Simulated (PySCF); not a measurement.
An element was calculated at UHF (PySCF 2.14, ECP, a triple-zeta basis, no spin-orbit coupling), in the ground configurations that NIST lists.

* electron affinity: 0.914 eV
* first ionisation energy: 7.257 eV
* second ionisation energy: 17.475 eV
* third ionisation energy: 25.603 eV
* polarisability of the atom: 44.6 bohr³

**Question.** Which element is it?

**Answer.** Polonium (Po, Z = 84), in def2-TZVPPD with the def2 core potential (60 electrons). NIST lists 8.418, 19.3 ± 1.7, 27.3 ± 0.7 eV for these ionisation energies.
